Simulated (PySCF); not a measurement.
The PySCF input:
```python
from pyscf import gto, scf, dft

mol = gto.Mole()
mol.atom = '''
    F    -1.463484   -0.307121    0.002760
    C    -0.539858    0.635983    0.028545
    Cl    0.965324   -0.061871   -0.011536
'''
mol.basis = '6-31g'
mol.charge = 0
mol.spin = 0
mol.verbose = 4
mol.symmetry = True
mol.build()

mf = dft.RKS(mol)
mf.xc = 'b3lyp'
mf.kernel()
mf.analyze()
```

Problem. What does this run give for the HOMO-LUMO gap, dipole moment, nuclear repulsion energy, HOMO energy?

Solution. 
The HOMO-LUMO gap comes out as 4.30 eV. The dipole moment is 1.06 D and the nuclear repulsion energy comes out as 87.3330 Eh. The HOMO energy comes out as -7.28 eV.
